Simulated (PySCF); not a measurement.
## Spin states of BAt

Unrestricted PBE0; PySCF, scalar-relativistic core potentials, basis sets B def2-TZVPP, At def2-TZVPP with ECP60. Outer shells of the fragments: B 2s2 2p1; At 5d10 6s2 6p5.

Followed along the bond (rough minima from three points):

```json
{"2Ms+1": "1", "unpaired": "none", "⟨S²⟩ at the start": "0.00", "R at minimum (Å)": "2.23", "Te (eV)": "0.00"}
{"2Ms+1": "3", "unpaired": "σ ↑, π ↑", "⟨S²⟩ at the start": "2.01", "R at minimum (Å)": "2.16", "Te (eV)": "1.69"}
```

Solutions found at the starting distance of 2.240 Å, counted from the lowest of them; the search is not exhaustive and high or unbound solutions are not listed, so other states can lie among these:

```csv
2Ms+1,unpaired,term,E (eV),⟨S²⟩,⟨Lz²⟩,μ (D)
1,none,¹Σ⁺,0.00,0.00,0.00,1.35
3,"σ ↑, π ↑",³Π,1.72,2.01,1.01,0.63
1,"σ ↑, π ↓",mixed,2.35,1.02,1.01,1.21
3,π ↑↑,mixed,3.90,2.01,2.01,4.28
3,π ↑↑,mixed,4.12,2.01,2.02,4.20
1,π ↑↓,mixed,4.15,1.01,2.02,4.17
3,σ ↑↑,³Σ⁺,4.64,2.01,0.00,-1.93
1,π ↑↓,mixed,5.66,1.01,2.02,0.84
3,"σ ↑, π ↑",³Π,6.29,2.01,1.01,1.47
1,"σ ↑, π ↑↓↓",mixed,6.42,2.01,3.03,4.69
```

A term symbol is given only where ⟨S²⟩ and ⟨Lz²⟩ are close to those of a pure state; real π, δ and φ orbitals otherwise mix terms. A positive dipole means B(−)At(+).

Spin–orbit coupling is left out, which matters for elements this heavy, above all for dissociation energies. Counting both spins, an empty level lies below a filled one in some of these solutions, because spin and occupation are held.

Run time: the PySCF run behind this (2 atoms in its input) took 18 s on one thread of AMD EPYC 7R43 (Zen 3). The host was shared with other jobs, which can slow a run.
